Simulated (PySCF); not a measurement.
**A survey of ³³S NMR shifts**

A single conformation, gas phase, non-relativistic Hamiltonian, averaged over atoms made equivalent by symmetry, fast rotation or ring inversion. Shieldings: GIAO PBE0/pcSseg-1; GFN2-xTB structure; PySCF 2.14.

Shieldings were converted by a linear fit to measured shifts: ³³S: δ = 158.28 − 0.937σ (rms 33.3 ppm, 20 shifts vs sulfate, solution or neat liquid). A few per cent of atoms miss by over 2 rms, more outside the fitted compound classes.

Task: Give the ³³S shifts of `F[C@@H]1C[C@@]1(F)[C@@H]1C[SiH2]S1`, `F[C@@H]1CSC=CC[Si@H]1F`, `F[C@@H]1C[C@]1(F)[C@@H]1C[SiH2]S1`.

Result: 
```tsv
compound	environment	δ (ppm)
F[C@@H]1C[C@@]1(F)[C@@H]1C[SiH2]S1	sulfur bonded to C, Si, in a 4-membered ring	-432
F[C@@H]1CSC=CC[Si@H]1F	sulfide sulfur	-371
F[C@@H]1C[C@]1(F)[C@@H]1C[SiH2]S1	sulfur bonded to C, Si, in a 4-membered ring	-417
```

Task: Order these by ³³S shift, lowest first.
A. F[C@@H]1C[C@@H]2C[SiH2][C@@]1(F)S2
B. F/C=C(\F)[C@@H]1[SiH2]C[C@@H]1S
C. [SiH3]C[SiH2]S[SiH3]
D. F/C=C(/F)[C@@H]1[SiH2]C[C@@H]1S
E. F[C@@H]1C[C@@]1(F)[C@H]1C[SiH2]S1
F. C=C[SiH2][C@@H]1S[C@H]1C(F)F

Result: C (-623 ppm, sulfur bonded to 2 Si), F (-500 ppm, sulfide sulfur), E (-429 ppm, sulfur bonded to C, Si, in a 4-membered ring), B (-374 ppm, thiol sulfur), D (-327 ppm, thiol sulfur), A (-213 ppm, sulfide sulfur).

Timing: 9 timed runs behind this (PBE0/pcSseg-1 NMR shielding; inputs of 15 to 17 atoms) took 31 to 88 s of wall time each (median 73 s), on one thread of Arm Neoverse N1. The hosts were shared with other jobs, which can slow a run.
